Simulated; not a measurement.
Kinetic energies: the exact non-interacting value of the Kohn-Sham orbitals and orbital-free approximations, as 100 (|E| - |E exact|)/|E exact|, negative where the magnitude is too small. Species: Cs37+ [Ar]; Lr3+ [Rn] 5f14; Pb2+ [Hg]; Xe3+ [Kr] 4d10 5s2 5p3. Method: non-relativistic Kohn-Sham, LDA (Slater exchange, Perdew-Wang correlation), spin-polarised, spherical densities, point nucleus; computed with a radial shooting solver on a logarithmic mesh with Libxc functionals. Every spin shell is full or empty, so the densities are truly spherical. Functionals are evaluated on that one density, not self-consistently.

| functional | Cs37+ | Lr3+ | Pb2+ | Xe3+ |
|---|---|---|---|---|
| exact (hartree) | 6454.66 | 33541.9 | 19511.9 | 7222.82 |
| Thomas-Fermi | -6.72 | -4.24 | -4.58 | -5.19 |
| TF + vW | +41.44 | +28.24 | +30.51 | +35.31 |
| TF + vW/9 | -1.37 | -0.63 | -0.68 | -0.69 |
| LC94 | -0.63 | +0.04 | +0.02 | +0.05 |
| APBEK | -0.56 | +0.05 | +0.05 | +0.10 |
| LKT | +22.28 | +14.47 | +15.75 | +18.60 |
| DePristo-Kress | -0.70 | -0.20 | -0.20 | -0.12 |
| Ernzerhof | -0.92 | -0.45 | -0.47 | -0.43 |

Run times: 4 timed runs behind this took 0.08 to 0.24 s of wall time each, on one thread (processor not recorded).
